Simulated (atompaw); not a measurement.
# Cutoff test, Ta (Z = 73), PAW (atompaw)

```
Element                 : Ta (Z = 73)
Generator               : atompaw 4.2.0.5
Type                    : PAW
Functional              : PBEsol
Relativity              : scalar-relativistic
Frozen core             : [Kr] 4d10 4f14 5s2
Valence charge          : 11
Reference configuration : 5p6 5d4 6s1 6p0
Partial waves           : 6s (bound): rc 3.00 bohr; 6s channel at 2.4 Ry: rc 3.00 bohr; 5p (bound): rc 2.25 bohr; 6p (bound, empty): rc 2.35 bohr; 5d (bound): rc 3.00 bohr; 5d channel at 4.95 Ry: rc 2.55 bohr
Local potential         : ultrasoft scheme with l = 3 at -0.5 Ry, radius 2.15 bohr
Core correction         : smooth core density matched at 2.35 bohr
Augmentation charge     : besselshape compensation charge, radius 2.95 bohr; PAW radius 3.00 bohr; waves and projectors: custom polynom2 7 10 vanderbiltortho
```

The pseudo-atom Hamiltonian at the reference potential is diagonalised in spherical Bessel functions j_l(qr) that vanish at 20 bohr, with q² up to the cutoff. All-electron valence levels (Ry): 6s -0.3667, 5p -2.7818, 6p -0.0869, 5d -0.1959.

Task: How do the lowest levels (Ry) of each channel move with the cutoff, and are there ghosts?

Result:

| cutoff (Ry) | s #1 | p #1 | p #2 | p #3 | d #1 | d #2 | f #1 | f #2 | Σ f·Δε (mRy) |
| --- | --- | --- | --- | --- | --- | --- | --- | --- | --- |
| 8 | -0.3666 | -2.7271 | -0.0857 | 0.0473 | -0.1769 | 0.0575 | 0.1035 | 0.2235 | 404.0 |
| 12 | -0.3667 | -2.7782 | -0.0862 | 0.0472 | -0.1924 | 0.0567 | 0.1035 | 0.2235 | 35.8 |
| 21 | -0.3667 | -2.7812 | -0.0868 | 0.0471 | -0.1949 | 0.0566 | 0.1035 | 0.2235 | 7.7 |
| 30 | -0.3668 | -2.7817 | -0.0868 | 0.0470 | -0.1953 | 0.0565 | 0.1035 | 0.2235 | 2.6 |
| 45 | -0.3668 | -2.7818 | -0.0868 | 0.0470 | -0.1957 | 0.0565 | 0.1035 | 0.2235 | 0.9 |
| 55 | -0.3668 | -2.7818 | -0.0868 | 0.0470 | -0.1958 | 0.0565 | 0.1035 | 0.2235 | 0.5 |
| 400 | -0.3668 | -2.7818 | -0.0868 | 0.0470 | -0.1959 | 0.0565 | 0.1035 | 0.2235 | 0.0 |

Result: no extra level below or beside the all-electron valence levels (s, p, d, f tested); 10 mRy is reached at 21 Ry and 1 mRy at 45 Ry.

Timing: the atompaw run behind this needed 24 s of wall time on one thread (processor not recorded).
